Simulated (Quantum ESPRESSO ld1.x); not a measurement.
The numbers below are computed, except where a source is named.
Question: The mean radii <r> (bohr) of the occupied orbitals of an atom or ion are listed with their occupations. Level of theory: Dirac Kohn-Sham, revPBE, spin-unpolarised, spherical densities, point nucleus (ld1.x of Quantum ESPRESSO 7.5).

orbital  occ.      <r>
1s1/2       2  0.01503
2s1/2       2  0.06249
2p1/2       2  0.05102
2p3/2       4  0.06045
3s1/2       2   0.1625
3p1/2       2   0.1532
3p3/2       4   0.1703
3d3/2       4   0.1475
3d5/2       6   0.1526
4s1/2       2   0.3563
4p1/2       2   0.3563
4p3/2       4   0.3914
4d3/2       4   0.3923
4d5/2       6   0.4032
4f5/2       6   0.4041
4f7/2       8   0.4099
5s1/2       2   0.7674
5p1/2       2   0.8082
5p3/2       4   0.8900
5d3/2       4    1.039
5d5/2       5    1.071
6s1/2       2    1.760
6p1/2       2    1.997
6p3/2       2    2.219
6d3/2       1    3.223

Name the element and its charge. Open shells, if any, fill j = l - 1/2 first.

Answer: Z = 86, radon, charge +2: Rn2+ in [Xe] 4f14 5d9 6s2 6p4 6d1. The 1s radius gives Z: for a bare nucleus <r> = (2 gamma + 1)/(2Z) with gamma = sqrt(1 - (Z/c)^2), 0.01487 bohr for Z = 86, and screening makes it slightly larger (0.01503 here). The occupations add up to 84, and the charge is Z minus that.

The run behind this needed 1.3 s (wall time) on one thread (processor not recorded).
